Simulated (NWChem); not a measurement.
|  | SMILES | formula | geometry optimised at |
|---|---|---|---|
| A | [Cu](<-[NH3])[Cl] | CuNH3Cl | PBE-D3(BJ)/def2-SVP |
| B | [BeH][NH2] | BeNH3 | PBE0/def2-SVP |
| C | [SiH3][GeH] | GeSiH4, singlet | PBE0/def2-SVP |
| D | [CH3][Al]([NH2])[Br] | CH5AlBrN | B3LYP/6-31G* (spherical d) |

Q: Rank by dipole moment, lowest first, as NWChem gives it at TPSSh/def2-TZVP. Flexible species stand in one conformer each, which need not be the lowest.

A: C (0.46 D), B (1.70 D), D (2.50 D), A (8.96 D)
